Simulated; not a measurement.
Bk I, configuration [Rn] 5f9 7s2. All-electron calculation, Dirac Kohn-Sham, PBEsol, spin-unpolarised, spherical densities, finite nucleus; open shells fill j = l - 1/2 first; Fermi nuclear charge, rms radius 5.82 fm (estimated from 0.836 A^(1/3) + 0.57 fm). Program: a radial shooting solver on a logarithmic mesh with Libxc functionals.

Normalised radial functions P(r) = r R(r) (large component), r in bohr:

```
   r/bohr * 6s1/2, o 7s1/2 (the largest magnitude, 1.04, reaches the edge; | marks zero, & curves that meet)
0.0006063                             o *
0.0007114                             o *
0.0008349                             |o*
0.0009797                             |o*
  0.00115                             |o*
  0.00136                             |o*
 0.001596                             |o *
 0.001873                             |o *
 0.002198                             |o *
 0.002579                             |o *
 0.003027                             |o *
 0.003552                             |o  *
 0.004168                             |o  *
 0.004892                             |o  *
  0.00574                             |o  *
 0.006791                             |o *
 0.007969                             |o *
 0.009352                             |o*
  0.01097                             o *
  0.01288                             o*
  0.01511                            *o
  0.01774                           *o|
  0.02081                          * o|
  0.02442                         *  o|
  0.02866                        *   o|
  0.03363                        *  o |
  0.03979                        *   o|
  0.04669                          * o|
  0.05479                            *o
   0.0643                             |o*
  0.07546                             |o   *
  0.08855                             | o    *
   0.1039                             | o    *
   0.1219                             | o   *
   0.1431                             o *
   0.1679                         *  o|
   0.1986                    *     o  |
   0.2331                   *      o  |
   0.2736                     *     o |
    0.321                            *o
   0.3767                             | o    *
   0.4421                             |   o         *
   0.5188                             |   o          *
   0.6088                             | o      *
   0.7145                            &|
   0.8384                *        o   |
   0.9839       *               o     |
    1.164  *                    o     |
    1.366   *                     o   |
    1.603        *                    o
    1.881              *              |    o
    2.207                    *        |        o
     2.59                        *    |            o
     3.04                           * |             o
    3.567                            *|              o
    4.186                             *            o
    4.912                             *          o
    5.811                             *       o
    6.819                             *    o
    8.003                             *  o
    9.391                             * o
    11.02                             *o
    12.93                             &
```

6s1/2: eigenvalue -53.878 eV, 5 radial nodes at r = 0.0140, 0.0582, 0.150, 0.328, 0.704 bohr, <r> = 1.33 bohr, 90 % of the charge inside 1.90 bohr. 7s1/2: eigenvalue -3.968 eV, 6 radial nodes at r = 0.0140, 0.0582, 0.150, 0.326, 0.686, 1.60 bohr, <r> = 3.97 bohr, 90 % of the charge inside 5.87 bohr.

The run behind this needed 0.28 s (wall time) on one thread of Arm Neoverse N1. The host was shared with other jobs.
